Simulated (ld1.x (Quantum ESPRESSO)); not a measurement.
Po (Z = 84): excitation energies, all-electron against TM

ld1.x (Quantum ESPRESSO) 7.5 input, shortened:

```
&input
   title='Po', zed=84., rel=1, dft='PZ', iswitch=3,
   config='[Xe] 4f14 5d10 6s1 6p5 6d-2'
 /
 &inputp
   pseudotype=2, tm=.true., lloc=1,
   nlcc=.true., rcore=1.15
 /
3
6S  1  0   1.00   0.00  1.75  1.75  0.0
6D  3  2  -2.00   0.40  1.60  1.60  0.0
6P  2  1   5.00   0.00  1.70  1.70  0.0
 &test
   configts(1)='6s1 6p5'
 /
```

Energies are relative to the spin-unpolarised reference configuration 6s1 6p5; without spin polarisation the order of configurations can differ from experiment. Spin-polarised rows fill each open shell by Hund’s rule, majority spin first.

```
   valence configuration  charge  ΔE all-electron (eV)  error AE − PS (meV)
                 6s2 6p4       0               -11.562                  -11
                 6s2 6p3      +1                -2.129                 -9.7
                 6s2 6p2      +2                15.156                  -19
               6s2 6p3.5    +0.5                -7.772                  -11
                 6s0 6p6       0                11.911                  -12
                 6s2 6p0      +4                76.046                 -354
                 6s1 6p4      +1                10.114                 -3.3
6s1 6p5 (spin-polarised)       0                -0.475                 -3.2
6s2 6p4 (spin-polarised)       0               -12.004                  -12
```

Note: ghost state, extra bound levels that the all-electron valence spectrum of the same l lacks: s at -161.9 eV. A true bound ghost makes a file unfit for plane-wave use.

The calculation behind this took 3.5 s on one thread (processor not recorded).
